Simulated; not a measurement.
Reaction (formal exchange of groups at a Te–C bond): `O[SiH2]C[TeH]` + `C1[O][AlH][SiH2]1` → `[TeH]C1[O][AlH][SiH2]1` + `C[SiH2]O`

Calculated with an electronic-structure code (gas phase, PBE0-D4/def2-TZVP geometries, no zero-point term in ΔE). CCSD(T)/CBS adds triple-zeta CCSD(T) − MP2 to the extrapolated MP2 energy (def2 sets, frozen cores). This one scheme is used for every species. Functionals use def2-TZVPP. Elements past krypton have def2 core potentials. For Te outer-core shells are correlated without core-valence functions, which leaves a few kJ/mol of doubt a bond. Each species was taken in one conformer, which may not be the lowest.

**Question.** Is it downhill or uphill in electronic energy at CCSD(T)/CBS, and by how much? (Best estimate.)

**Answer.** The program gave: Downhill: ΔE = -4.4 kJ/mol.

**Question.** What do these levels give: B2PLYP, SCS-MP2/def2-TZVPP, HF/def2-QZVPP, MP2/def2-QZVPP, SCS-MP2/def2-QZVPP, MP2/CBS(def2)? (An estimate is asked.)

**Answer.** The program gave: B2PLYP -5.1, SCS-MP2/def2-TZVPP -4.4, HF/def2-QZVPP 1.3, MP2/def2-QZVPP -7.4, SCS-MP2/def2-QZVPP -5.1, MP2/CBS(def2) -7.7 kJ/mol.

Largest T1 diagnostic among the species: 0.016.

In def2-TZVPP, CCSD(T) changes the Hartree–Fock value by −5.2 kJ/mol (the triples alone add −1.8 kJ/mol) and MP2 changes it by −8.5 kJ/mol.

Wall-clock times of runs on species here (9 to 10 atoms): PBE0-D4/def2-TZVPP single point (4 runs), 2 to 4.9 s each on 2 to 4 threads; PBE0-D4/def2-TZVP vibrational analysis (2 runs), 83 s to 2.1 min each on 2 threads. They ran on various Arm Neoverse and Intel Xeon processors (where recorded). Some hosts were shared, and the program was a development build.
